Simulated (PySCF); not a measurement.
A PySCF script (with the pyscf-properties extension) for the NMR shieldings of SMILES [C](#C)[Ge@@H]([NH2])[O]C[O][GeH3], C3H9Ge2NO2, on a GFN2-xTB geometry:

```python
import basis_set_exchange as bse
import numpy as np
from pyscf import gto, dft
from pyscf.prop import nmr

atoms = """
C    -2.620507    1.714660   -1.525663
C    -2.091455    1.217692   -0.566478
Ge   -1.217258    0.332459    0.898327
N    -1.976117   -1.239291    1.383616
O     0.437200   -0.010740    0.384620
C     0.707765   -0.746286   -0.772660
O     2.052531   -0.690475   -1.029704
Ge    3.044955    0.205977    0.138234
H    -3.083385    2.171251   -2.354828
H    -1.006794    1.200096    2.094690
H    -2.919829   -1.209844    1.740684
H    -1.901786   -2.010822    0.734299
H     0.147306   -0.337264   -1.631405
H     0.401858   -1.797461   -0.638037
H     2.685006    1.660043    0.146721
H     4.368878   -0.036784   -0.511905
H     2.964633   -0.411181    1.499578
"""
names = dict.fromkeys(["C", "Ge", "N", "O", "H"], "pcSseg-1")
basis = {el: gto.basis.parse(bse.get_basis(n, elements=[el], fmt="nwchem")) for el, n in names.items()}
mol = gto.M(atom=atoms, basis=basis, charge=0, verbose=0)
mf = dft.RKS(mol, xc="PBE0")
mf.grids.level = 2
mf.grids.alignment = dft.numint.BLKSIZE   # the property module wants whole blocks of grid points
mf.conv_tol = 1e-9
mf.kernel()

calc = nmr.RKS(mf)   # GIAO
C = mf.mo_coeff
Co = C[:, mf.mo_occ > 0]
resp = mf.gen_response(singlet=True, hermi=2)
def vind(x):   # induced exchange potential for any number of trial vectors
    d = np.einsum("pi,xij,qj->xpq", C, 2 * x.reshape(-1, C.shape[1], Co.shape[1]), Co, optimize=True)
    return np.einsum("xpq,pi,qj->xij", resp(d - d.transpose(0, 2, 1)), C, Co, optimize=True).ravel()
mo1, _ = nmr.rhf.solve_mo1(calc, with_cphf=vind)
sigma = calc.kernel(mo1)
for i, s in enumerate(sigma):   # ppm
    w = np.linalg.eigvalsh((s + s.T) / 2)
    print("%2d %-2s iso %8.1f  s11 %8.1f  s22 %8.1f  s33 %8.1f" % (i, mol.atom_pure_symbol(i), w.mean(), *w))
```

Task: Give the expected output.

Result: 
```
 0 C  iso     85.8  s11     -2.1  s22      8.3  s33    251.2
 1 C  iso     98.9  s11     -2.9  s22      7.3  s33    292.4
 2 Ge iso   1359.9  s11   1299.4  s22   1345.9  s33   1434.5
 3 N  iso    251.0  s11    218.3  s22    262.4  s33    272.2
 4 O  iso    250.7  s11    191.7  s22    217.9  s33    342.5
 5 C  iso     95.8  s11     76.2  s22     91.3  s33    119.9
 6 O  iso    289.1  s11    192.5  s22    278.6  s33    396.0
 7 Ge iso   1447.0  s11   1317.7  s22   1402.3  s33   1621.0
 8 H  iso     29.8  s11     24.4  s22     24.7  s33     40.3
 9 H  iso     26.7  s11     20.2  s22     21.1  s33     38.7
10 H  iso     31.5  s11     23.5  s22     26.4  s33     44.5
11 H  iso     30.9  s11     22.6  s22     28.2  s33     42.1
12 H  iso     26.1  s11     20.0  s22     28.2  s33     29.9
13 H  iso     26.3  s11     19.9  s22     28.6  s33     30.5
14 H  iso     26.8  s11     19.6  s22     23.8  s33     37.0
15 H  iso     27.3  s11     20.5  s22     22.5  s33     39.0
16 H  iso     26.7  s11     19.6  s22     23.4  s33     37.1
```

These numbers come from an equivalent density-fitted implementation of the same equations, which agrees with the script to about 0.01 ppm for H and up to a few tenths of a ppm for heavy atoms, so last digits may differ.

Relativistic effects, spin–orbit coupling among them, are left out; they matter for Ge and for the light atoms bonded to it.

Size and cost of the density-fitted run: 229 basis functions, 100 s wall time on 1 thread of an Arm Neoverse N1, shared host; peak memory 1 GiB.
